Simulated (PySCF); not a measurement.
C₃H₈OSi, SMILES O[SiH]1CCC1. Atoms are numbered in the order given.

```xyz
13

O      1.9097     0.8205    -0.2855
Si     0.5272     0.1552     0.4106
C     -1.1499     0.8603    -0.1126
C     -1.6450    -0.6231    -0.1424
C     -0.2931    -1.3815    -0.3480
H      2.7061     0.8075     0.2712
H      0.7252     0.0529     1.9063
H     -1.7222     1.5699     0.5153
H     -1.0826     1.2750    -1.1407
H     -2.0873    -0.8948     0.8393
H     -2.4169    -0.8372    -0.9118
H     -0.0427    -1.4549    -1.4276
H     -0.2104    -2.3899     0.1013
```

Geometry: PBE-D3(BJ)/def2-SVP. Other conformers were not sampled.

These are M06-2X/def2-TZVP (PySCF) values and carry that method's errors.

Atomic charges (e):

| atom | Mulliken | Löwdin | IAO | meta-Löwdin |
|---|---|---|---|---|
| O1 | -0.57 | -0.16 | -0.80 | -0.76 |
| Si2 | [?] | 0.21 | 1.17 | 1.01 |
| C3 | [?] | -0.35 | -0.58 | -0.48 |
| C4 | [?] | -0.29 | -0.25 | -0.19 |
| C5 | [?] | -0.36 | -0.58 | -0.48 |
| H6 | 0.33 | 0.18 | 0.37 | 0.35 |
| H7 | [?] | -0.04 | -0.16 | -0.13 |
| H8 | 0.15 | 0.13 | 0.14 | 0.11 |
| H9 | 0.15 | 0.14 | 0.14 | 0.12 |
| H10 | 0.15 | 0.14 | 0.13 | 0.10 |
| H11 | 0.14 | 0.13 | 0.14 | 0.11 |
| H12 | 0.15 | 0.14 | 0.14 | 0.12 |
| H13 | 0.14 | 0.13 | 0.14 | 0.11 |

**Question.** What belongs in the gaps? (An estimate is asked for; the answer gives what the named calculation found.)

**Answer.** 
- Si2, Mulliken: 0.53
- C3, Mulliken: -0.44
- C4, Mulliken: -0.25
- C5, Mulliken: -0.44
- H7, Mulliken: -0.05

**Question.** Give the Mayer and Wiberg (Löwdin basis) orders of the bonds. (The exact figures need the calculation; the answer reports its results.)

**Answer.** 
| bond | Mayer | Wiberg |
|---|---|---|
| O1–Si2 | 1.13 | 1.63 |
| Si2–C3 | 0.98 | 1.08 |
| C3–C4 | 0.88 | 1.20 |
| Si2–C5 | 0.96 | 1.07 |
| C4–C5 | 0.88 | 1.20 |
| O1–H6 | 0.87 | 1.02 |
| Si2–H7 | 0.95 | 0.90 |
| C3–H8 | 0.96 | 0.89 |
| C3–H9 | 0.94 | 0.86 |
| C4–H10 | 0.98 | 0.86 |
| C4–H11 | 0.96 | 0.87 |
| C5–H12 | 0.94 | 0.86 |
| C5–H13 | 0.96 | 0.89 |
